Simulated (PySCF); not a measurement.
H2BFO2, singlet, geometry from GFN2-xTB.

Here is a job for PySCF.
```python
from pyscf import gto, scf
from pyscf.geomopt import geometric_solver
from pyscf.hessian import thermo

mol = gto.Mole()
mol.atom = '''
    B    -0.051595   -0.005556    0.010717
    F     1.269740    0.136724   -0.263732
    O    -0.417608   -0.736012    1.064566
    H     0.299629   -1.120068    1.568313
    O    -0.943826    0.589415   -0.781790
    H    -0.577850    1.090110   -1.510525
'''
mol.basis = '3-21g'
mol.charge = 0
mol.spin = 0
mol.verbose = 3
mol.build()

def method(m):
    mf = scf.RHF(m)
    return mf

conv, mol_eq = geometric_solver.kernel(method(mol), maxsteps=100, convergence_set='GAU_TIGHT')
print('optimisation converged:', conv)
print(mol_eq.tostring(format='xyz'))
mf = method(mol_eq)
mf.kernel()
hess = mf.Hessian().kernel()
freq = thermo.harmonic_analysis(mf.mol, hess)
print('frequencies / cm-1', freq['freq_wavenumber'].round(1))
th = thermo.thermo(mf, freq['freq_au'], 298.15, 101325)
thermo.dump_thermo(mf.mol, th)
```

Question: What zero-point energy does PySCF with HF/3-21G, optimisation and frequencies give?

Answer: 23.9 kcal/mol

Question: Estimate the nuclear repulsion energy that HF/3-21G, optimisation and frequencies returns for this input.

Answer: 113.1343 Eh

Question: What harmonic frequencies (imaginary ones negative) does HF/3-21G, optimisation and frequencies give?

Answer: 448, 459, 467, 510, 718, 939, 995, 1044, 1535, 1678, 3958, 3959 cm⁻¹

Question: Predict the total energy at the end of the optimisation from HF/3-21G, optimisation and frequencies.

Answer: -273.6942 Eh

Question: Give the HOMO-LUMO gap at the level HF/3-21G, optimisation and frequencies.

Answer: 20.08 eV
